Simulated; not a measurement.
The gradient vanishes at this geometry of H5N, reached from a start meant as NH5, here in pieces H3N + H + H.

```xyz
6

N      0.0000     0.0000     0.0000
H      0.0000     0.0000     1.6652
H      0.0000     0.0000    -1.6652
H      1.0099     0.0000     0.0000
H     -0.5049     0.8746     0.0000
H     -0.5049    -0.8746     0.0000
```
Charge 0, spin multiplicity 1.

### Question
Minimum or saddle, according to PBE/6-31G, restricted?

### Answer
First-order saddle, 1037i cm⁻¹. Harmonic wavenumbers (cm⁻¹): 1037i, 770, 770, 949, 949, 1246, 1260, 1581, 1582, 3538, 3791, 3791. The lowest imaginary mode moves mainly H2, H3, H4, H5, H6. Stepping along it and relaxing lowers the energy by 1.26 eV: it ends as a complex of H4N + H (closest contact H3···H5 1.9 Å), and the point group is then C3v (saddle of order 2, 648i, 647i cm⁻¹). Further pushes lead 2.69 eV lower still, to a minimum of the loosely bound pieces (complex of H3N + H2 (closest contact N···H 2.4 Å), N.[H][H]; C3v). At the end point: Distances between the pieces and their soft modes are only loosely converged.
